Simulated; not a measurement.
Reactions of CH$_{7}$FOSi$_{2}$, SMILES `C[Si](O)(F)[SiH3]`.

Computed with an electronic-structure code on PBE0-D4/def2-TZVP structures; ΔE is electronic, products minus reactants. CBS: MP2 limit from def2 TZ/QZ plus the TZ coupled-cluster correction, frozen cores. This one scheme is used for every species, atoms too. Double bonds are as drawn, so ΔE can hold a change between cis and trans. Functionals use def2-TZVPP. No spin–orbit coupling; open shells (•) take unrestricted orbitals. Spin–orbit coupling would lower the free atoms: a little for C, F, O, Si. Bonds to Br, Ge are less sure, by a few kJ/mol each and by 10 to 20 or more in all where they break to atoms, as the def2 sets lack core-valence functions. Scalar relativity is left out up to krypton. Each species was taken in one conformer, which may not be the lowest.

```
                                                                                           reaction  HF/CBS(def2) (kJ/mol)  ωB97X-V (kJ/mol)  r2SCAN-D4 (kJ/mol)  CCSD(T)/CBS(def2) (kJ/mol)
                                                           `C[Si](O)(F)[SiH3]` → `C[SiH2][SiH](O)F`                     11                13                  14                          13
                                                            `C[Si](O)(F)[SiH3]` → `FCO[SiH2][SiH3]`                    292               291                 301                         310
                                                  `C[Si](O)(F)[SiH3]` → C• + F• + 7 H• + O• + 2 Si•                   3274              4372                4357                        4369
                                                     `C[Si](O)(F)[SiH3]` → `C[Si](O)F`• + `[SiH3]`•                    242               343                 309                         339
                            `C[Si](O)(F)[SiH3]` + `B/C=C(/N)F` → `B[Si](C)(F)[SiH3]` + `N/C(F)=C\O`                    296               272                 285                         276
                             `C[Si](O)(F)[SiH3]` + `NCN[SiH3]` → `NC([SiH3])N[SiH3]` + `C[SiH](O)F`                     26                20                  20                          17
                                                 `C[Si](O)(F)[SiH3]` + H₂ → `C[SiH](O)[SiH3]` + H–F                    139               139                 145                         136
`C[Si](O)(F)[SiH3]` + `C[O][Ge]([CH3])([OH])[OH]` → `CO[Si](C)(O)F` + `[CH3][Ge]([OH])([OH])[SiH3]`                    -96               -88                 -93                         -92
                                   `C[Si](O)(F)[SiH3]` + `O[Si]Br` → `[SiH3]O[Si]Br` + `C[SiH](O)F`                   -137              -103                -100                        -110
                                               `C[Si](O)(F)[SiH3]` + CH₃OH → `CO[Si](C)(O)F` + SiH₄                   -160              -135                -135                        -136
```

Largest T1 diagnostic: 0.015, for `[SiH3]`•.

Wall times of runs on species here (2 to 15 atoms): PBE0-D4/def2-TZVPP single point (21 runs), 0.05 to 9.6 s each on 2 to 4 threads, plus one NVIDIA H100 GPU for 4 of the runs; r2SCAN-D4/def2-TZVPP single point (21 runs), 0.2 to 16 s each on 2 to 4 threads, plus one NVIDIA H100 GPU for 4 of the runs; wB97X-V/def2-TZVPP single point (21 runs), 0.15 to 21 s each on 2 to 4 threads, plus one NVIDIA H100 GPU for 4 of the runs; PBE0-D4/def2-TZVP relaxation (21 runs), 0.15 s to 1.8 min each on 2 to 4 threads, plus one NVIDIA H100 GPU for 4 of the runs; CCSD(T)/def2-TZVPP single point (21 runs), 0.1 s to 6.1 min each on 2 to 4 threads, plus one NVIDIA H100 GPU for 4 of the runs; PBE0-D4/def2-TZVP vibrational analysis (14 runs), 0.15 s to 5.1 min each on 2 to 4 threads. They ran on various AMD EPYC, Arm Neoverse and Intel Xeon processors (where recorded). Some hosts and some GPUs were shared, and the program was a development build.
